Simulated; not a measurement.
The same redistribution along the group Al, Ga, In.

Program: an electronic-structure code. Geometries: PBE0-D4/def2-TZVP. ΔE: electronic, gas phase. CCSD(T)/CBS adds triple-zeta CCSD(T) − MP2 to the extrapolated MP2 energy (def2 sets, frozen cores). This one scheme is used for every species. def2 core potentials past Kr. For Ga, Ge, In outer-core shells are correlated without core-valence functions, which leaves a few kJ/mol of doubt a bond. Scalar relativity is left out up to krypton. Each species was taken in one conformer, which may not be the lowest.

```csv
reaction,CCSD/CBS(def2) (kJ/mol),CCSD(T)/CBS(def2) (kJ/mol)
`C[O][Al]([OH])[F]` + `[NH2][Ge][SH]` → `[OH][Al]([F])[SH]` + `C[O][Ge][NH2]`,34,32
`C[O][Ga]([OH])[F]` + `[NH2][Ge][SH]` → `[OH][Ga]([F])[SH]` + `C[O][Ge][NH2]`,-30,-30
`C[O][In]([OH])[F]` + `[NH2][Ge][SH]` → `[OH][In]([F])[SH]` + `C[O][Ge][NH2]`,-66,-64
```

Largest T1 diagnostic: 0.017, for `C[O][In]([OH])[F]`.

Wall-clock times of runs on species here: PBE0-D4/def2-TZVP vibrational analysis (6 runs), 29 s to 4 min each. They ran on 2 to 4 threads of various Arm Neoverse and Intel Xeon processors (where recorded). Some shared hosts; development build.
